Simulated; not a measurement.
Gas-phase electronic energies from the program, PBE0-D4/def2-TZVP geometries. CCSD(T)/CBS is the MP2 limit (def2-TZVPP, def2-QZVPP) plus CCSD(T) − MP2 in def2-TZVPP, frozen cores. DFT in def2-TZVPP. B3LYP here is the variant with VWN-RPA as its local correlation; programs differ in this. One conformer a species, not always the lowest.

Reaction (ligand exchange at the Si–N bond): `CC(C)(C)N[Si](Cl)(Cl)Cl` + `O[SiH3]` → `[SiH3]O[Si](Cl)(Cl)Cl` + `CC(C)(C)N`

(1) Is it downhill or uphill in electronic energy at CCSD(T)/CBS, and by how much? (An estimate is asked.)

(2) What do these levels give: r2SCAN-D4, B3LYP-D4, ωB97M-V, B2PLYP, MP2/CBS(def2), CCSD/CBS(def2)? (Estimate.)

Largest T1 diagnostic among the species: 0.011.

Results:

(1) The calculation gave: Downhill: ΔE = -54.8 kJ/mol.

(2) The calculation gave: r2SCAN-D4 -55.1, B3LYP-D4 -54.0, ωB97M-V -52.0, B2PLYP -61.7, MP2/CBS(def2) -50.3, CCSD/CBS(def2) -59.0 kJ/mol.

The D4 term adds +12.8 kJ/mol with B3LYP and +7.9 kJ/mol with PBE0; it sums over pairs of atoms, weighted by their polarisabilities, and B3LYP, whose exchange is more repulsive, gets the larger term. In def2-TZVPP, CCSD(T) changes the Hartree–Fock value by +25.5 kJ/mol (the triples alone add +4.2 kJ/mol) and MP2 changes it by +30.0 kJ/mol.

Wall times of runs on species here (6 to 19 atoms): PBE0-D4/def2-TZVPP single point (4 runs), 1 to 10 s each on 2 to 4 threads, plus one NVIDIA H100 GPU for 2 of the runs; PBE0-D4/def2-TZVP vibrational analysis (2 runs), 22 s to 5.1 min each on 2 to 4 threads. The processor was AMD EPYC 7R13 (where recorded). Some hosts and some GPUs were shared, and the program was a development build.
